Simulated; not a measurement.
Someone meant to run the program with SVWN5/def2-SV(P) on Br4Zr, charge -1, doublet, geometry from GFN2-xTB (such geometries of metal compounds can be far from the true shape) (the multiplicity is a formal guess) (core potentials on Zr) (a gas-phase anion, which may not be bound at this level).

The input:
Input:
```yaml
crystal:
  periodic: [false, false, false]
  atoms:
    - {symbol: Zr, position_ang: [-0.00000000, 0.00000000, 0.00000000]}
    - {symbol: Br, position_ang: [2.01016966, -0.54772559, -1.47814287]}
    - {symbol: Br, position_ang: [0.77446030, 0.29146447, 2.41680604]}
    - {symbol: Br, position_ang: [-1.08960266, 2.16321441, -0.81176424]}
    - {symbol: Br, position_ang: [-1.69502729, -1.90695329, -0.12689892]}
basis:
  gaussian:
    orbitals: def2-SV_P_.json
hamiltonian:
  xc: {name: SVWN5}
total_charge: -1
magnetization: {spin_polarized: true, initial_magnetization: 1}
scf:
  occupations: {method: fixed}
```
The basis file holds def2-SV(P) in the JSON format of the Basis Set Exchange.

What the program printed (banner, timings and long lists left out):

```
Error: invalid value for `basis.gaussian`: such a run doesn't read scf.occupations; remove what it names
```

### Question
What went wrong, and how is it mended?

### Answer
A plane-wave key was typed in a Gaussian-basis run. The program stops before any SCF cycle: `Error: invalid value for 'basis.gaussian': such a run doesn't read scf.occupations; remove what it names`. Mend: drop it.
```diff
 magnetization: {spin_polarized: true, initial_magnetization: 1}
-scf:
-  occupations: {method: fixed}
```
The mended run converges to -10328.49220 Eh.
